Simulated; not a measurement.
A geometry optimisation was started from the structure below. Cl3H5Si3, drawn as [SiH3][SiH2][Si](Cl)(Cl)Cl.

```xyz
11

Cl     1.9987     0.5936    -1.9990
Si     1.7356     0.4604     0.0736
Si    -0.0280    -0.8341     0.5127
Si    -1.8398     0.0706    -0.4253
Cl     1.4057     2.3719     0.8611
Cl     3.4461    -0.3729     0.9463
H     -0.2190    -0.9247     1.9676
H      0.1981    -2.1756    -0.0444
H     -3.0112    -0.7722    -0.1442
H     -2.0512     1.4157     0.1297
H     -1.6350     0.1674    -1.8781
```
Charge 0, spin multiplicity 1.

Problem. Where does a relaxation with PBE0/def2-TZVP, restricted take it?

Solution. After 7 energy evaluations the energy has fallen by 23.32 kJ/mol and the intended bonds are there. The end point (Cs): minimum.

Final geometry:
```xyz
11

Cl     2.1255     0.6254    -1.9276
Si     1.8221     0.4632     0.0898
Si    -0.0452    -0.8631     0.5272
Si    -1.9524     0.0788    -0.4538
Cl     1.5514     2.3472     0.8418
Cl     3.5209    -0.3114     0.9236
H     -0.1836    -0.9535     2.0060
H      0.2373    -2.2159    -0.0244
H     -3.1316    -0.7793    -0.1648
H     -2.1826     1.4353     0.1060
H     -1.7618     0.1733    -1.9238
```

Bonds are judged by distance (1.2 times the sum of covalent radii, 1.32 for bridging hydrogen, 1.5 where pieces are held stiffly; atoms across a flat four-ring of two O, N, S or halogen bridges, and doubly bridged s-block atoms, are not joined).
